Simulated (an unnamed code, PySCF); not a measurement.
# Related reaction energies, level by level

Each structure stands at its B3LYP-D3(BJ)/def2-TZVP stationary point, reached from a drawn start (curvature not checked).

(1), N2 (SMILES N#N) (charge 0, multiplicity 1):
```xyz
2

N      0.00000     0.00000     0.54545
N      0.00000     0.00000    -0.54545
```

(2), N4 (SMILES N#N.N#N) (charge 0, multiplicity 1):
```tsv
atom	x (Å)	y (Å)	z (Å)
N	0.0000	0.5454	-2.0558
N	0.0000	-0.5454	-2.0558
N	0.0000	0.0000	1.5104
N	0.0000	0.0000	2.6012
```

(3), N4 (SMILES N#N.N#N) (charge 0, multiplicity 1):
| atom | x (Å) | y (Å) | z (Å) |
|---|---|---|---|
| N | 0.0000 | 0.5454 | -1.8258 |
| N | 0.0000 | -0.5454 | -1.8258 |
| N | 0.0000 | 0.5454 | 1.8258 |
| N | 0.0000 | -0.5454 | 1.8258 |

(4), N4 (SMILES N#N.N#N) (charge 0, multiplicity 1):
```csv
atom,x (Å),y (Å),z (Å)
N,0.0000,0.5454,-1.8000
N,0.0000,-0.5454,-1.8000
N,-0.5454,0.0000,1.8000
N,0.5454,0.0000,1.8000
```

(5), N4 (SMILES N#N.N#N) (charge 0, multiplicity 1):
```xyz
4

N      0.0000     0.0000    -3.1016
N      0.0000     0.0000    -2.0106
N      0.0000     0.0000     2.0106
N      0.0000     0.0000     3.1016
```

```
step                quantity  PBE/def2-TZVPPD (eV)  r2SCAN/def2-TZVPPD (eV)  B3LYP-D3(BJ)/def2-TZVPPD (eV)  PBE0/def2-TZVPPD (eV)  wB97M-V/def2-TZVPPD (eV)  CCSD(T)/aug-cc-pVQZ (eV)
-----------  ---------------  --------------------  -----------------------  -----------------------------  ---------------------  ------------------------  ------------------------
2 (1) → (2)  reaction energy                -0.008                   -0.004                         -0.013                 -0.005                    -0.012                    -0.015
2 (1) → (3)  reaction energy                 0.000                   -0.003                         -0.011                  0.002                    -0.010                    -0.011
2 (1) → (4)  reaction energy                -0.002                   -0.006                         -0.013                  0.000                    -0.012                    -0.013
2 (1) → (5)  reaction energy                -0.003                    0.003                         -0.002                 -0.001                    -0.003                    -0.004
```

Right side less left side. No zero-point or thermal terms. One arrangement of each flexible species, with no search for the lowest. No counterpoise correction.

Frozen-core correlation throughout.

Run with the unnamed code (Gaussian orbitals); PySCF for the D3/D4 terms. All values are computed, each at the level named.

At CCSD(T)/aug-cc-pVQZ the steps run from -0.015 (2 (1) → (2)) to -0.004 eV (2 (1) → (5)); 4 of 4 are downhill as written. wB97M-V/def2-TZVPPD give the same order. Counted from CCSD(T)/aug-cc-pVQZ, which is the highest level that all steps share and no exact value, the absolute differences over these 4 steps have mean and median 0.008 and 0.009 (PBE/def2-TZVPPD), 0.008 and 0.007 (r2SCAN/def2-TZVPPD), 0.001 and 0.001 (B3LYP-D3(BJ)/def2-TZVPPD), 0.010 and 0.011 (PBE0/def2-TZVPPD), 0.001 and 0.001 (wB97M-V/def2-TZVPPD) eV; wB97M-V/def2-TZVPPD lies nearest by the mean. PBE/def2-TZVPPD is furthest off for 2 (1) → (4), by 0.011 eV.

The steps were written down ahead of the runs, not picked by their results: 4 of 4 stand here.

The unnamed code is a program for electronic structure.
